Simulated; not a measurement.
The mean radii <r> (bohr) of the occupied orbitals of an atom or ion are listed with their occupations. Calculated with a radial shooting solver on a logarithmic mesh with Libxc functionals: scalar-relativistic Kohn-Sham, PBE, spin-polarised, spherical densities, finite nucleus; Fermi nuclear charge, rms radius of each element as measured or else 0.836 A^(1/3) + 0.57 fm.

| orbital | occ. | <r> |
|---|---|---|
| 1s up | 1 | 0.01124 |
| 1s down | 1 | 0.01124 |
| 2s up | 1 | 0.04712 |
| 2s down | 1 | 0.04712 |
| 2p up | 3 | 0.04576 |
| 2p down | 3 | 0.04576 |
| 3s up | 1 | 0.1222 |
| 3s down | 1 | 0.1222 |
| 3p up | 3 | 0.1295 |
| 3p down | 3 | 0.1295 |
| 3d up | 5 | 0.1187 |
| 3d down | 5 | 0.1187 |
| 4s up | 1 | 0.2615 |
| 4s down | 1 | 0.2615 |
| 4p up | 3 | 0.2876 |
| 4p down | 3 | 0.2875 |
| 4d up | 5 | 0.2969 |
| 4d down | 5 | 0.2969 |
| 4f up | 7 | 0.2850 |
| 4f down | 7 | 0.2850 |
| 5s up | 1 | 0.5253 |
| 5s down | 1 | 0.5253 |
| 5p up | 3 | 0.5998 |
| 5p down | 3 | 0.5998 |
| 5d up | 5 | 0.6882 |
| 5d down | 5 | 0.6881 |
| 6s up | 1 | 1.138 |
| 6s down | 1 | 1.137 |
| 6p up | 3 | 1.436 |
| 6p down | 3 | 1.430 |
| 5f up | 7 | 0.9342 |
| 5f down | 7 | 0.9319 |
| 7s up | 1 | 2.700 |

Name the element and its charge. Open shells, if any, are filled with parallel spins first.

Answer. Z = 104, rutherfordium, charge +3: Rf3+ in [Rn] 5f14 7s1. The 1s radius gives Z: for a bare nucleus <r> = (2 gamma + 1)/(2Z) with gamma = sqrt(1 - (Z/c)^2), 0.01107 bohr for Z = 104, and screening makes it slightly larger (0.01124 here). The occupations add up to 101, and the charge is Z minus that.

Run time: the calculation behind this needed 8.9 s of wall time on one thread (processor not recorded).
